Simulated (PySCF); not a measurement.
CH5Si (SMILES [CH2][SiH3]), doublet, geometry from GFN2-xTB; M06/6-31G** (PySCF).

Starting point, a job that works:

The PySCF input:
```python
from pyscf import gto, scf, dft

mol = gto.Mole()
mol.atom = '''
    C    -0.017114    0.138611   -1.259453
    Si    0.007741   -0.066092    0.572412
    H    -0.929594    0.229158   -1.822280
    H     0.880094    0.207405   -1.849264
    H     0.033502    1.243348    1.244482
    H    -1.197921   -0.778685    1.002944
    H     1.208229   -0.807607    0.967066
'''
mol.basis = '6-31g**'
mol.charge = 0
mol.spin = 1
mol.verbose = 4
mol.build()

mf = dft.UKS(mol)
mf.xc = 'm06'
mf.kernel()
```

It converges to -330.47011 Eh.

Edit:
```diff
 mol.charge = 0
-mol.spin = 1
+mol.spin = 3
 mol.build()
```

Task: What does the program do after this edit?

Result: The spin was typed as 3, another state of the same parity. The run ends without an error, but with the wrong result: -330.13503 Eh against -330.47011 Eh for the correct input (210.3 kcal/mol). Signs: electrons (alpha, beta) 14, 11 in place of 13, 12; <S^2> 3.76 in place of 0.76.

Edit:
```diff
 mf = dft.UKS(mol)
-mf.xc = 'm06'
+mf0 = mf
+mf = mf0.density_fit(auxbasis='def2-universal-jkfit')
+mf0.xc = 'm06'
 mf.kernel()
```

Task: What happens when this is run?

Result: xc was set on the first object after density_fit() had made a second one. The run ends without an error, but with the wrong result: -328.92574 Eh against -330.47011 Eh for the correct input (969.1 kcal/mol). Signs: functional in use LDA,VWN in place of m06; <S^2> 0.75 in place of 0.76.

Edit:
```diff
-mf = dft.UKS(mol)
+mf = dft.RKS(mol)
 mf.xc = 'm06'
```

Task: Predict the outcome of the edited job.

Result: A restricted method was typed for an open shell. The run ends without an error, but with the result of another method (restricted open-shell): -330.46809 Eh against -330.47011 Eh for the correct input (1.27 kcal/mol). Signs: <S^2> 0.75 in place of 0.76.

Edit:
```diff
 mf.xc = 'm06'
+mf.grids.level = 0
 mf.kernel()
```

Task: What happens when this is run?

Result: grids.level = 0 is too coarse. The run ends without an error, but with the wrong result: -330.55191 Eh against -330.47011 Eh for the correct input (-51.33 kcal/mol). Signs: electrons on the grid 25.010 in place of 25.000.
